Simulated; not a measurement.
Effect of the nuclear size on neutral darmstadtium, [Rn] 5f14 6d9 7s1. All-electron calculation, Dirac Kohn-Sham, LDA (Slater exchange, Perdew-Wang correlation), spin-unpolarised, spherical densities, finite nucleus; open shells fill j = l - 1/2 first; Fermi nuclear charge, rms radius 6.05 fm. Program: a radial shooting solver on a logarithmic mesh with Libxc functionals. The rms radius is varied about that value; shifts are against it.

| rms radius (fm) | total energy shift (eV) | density at nucleus (e/bohr^3) | 1s1/2 shift (meV) | 2s1/2 shift (meV) | 6s1/2 shift (meV) | 6p1/2 shift (meV) | 7s1/2 shift (meV) | 6d5/2 shift (meV) | 7p1/2 (empty) shift (meV) |
|---|---|---|---|---|---|---|---|---|---|
| 4.8841 | -794 | 3.508e+07 | -286000 | -59400 | -286 | -37.9 | -29.4 | 5.37 | -0.945 |
| 5.5801 | -323 | 3.119e+07 | -116000 | -24200 | -116 | -15.5 | -12.0 | 2.19 | -0.388 |
| 6.0522 | 0 | 2.903e+07 | 0.000 | 0.000 | 0.000 | 0.000 | 0.000 | 0.000 | 0.000 |
| 6.4698 | 289 | 2.737e+07 | 104000 | 21600 | 104 | 13.9 | 10.6 | -1.96 | 0.349 |
| 6.7664 | 495 | 2.63e+07 | 178000 | 37000 | 178 | 23.9 | 18.2 | -3.35 | 0.600 |

Slopes of the eigenvalues against <r^2> in GHz/fm^2, as finite differences over the two radii next to the reference (eigenvalue slopes, not the field-shift constants of lines): 1s1/2 4970000, 2s1/2 1030000, 6s1/2 4970, 6p1/2 663, 7s1/2 510, 6d5/2 -93.5, 7p1/2 (empty) 16.6.

Time and hardware: 5 timed runs behind this took 0.28 to 0.38 s of wall time each (median 0.34 s), on one thread (processor not recorded).
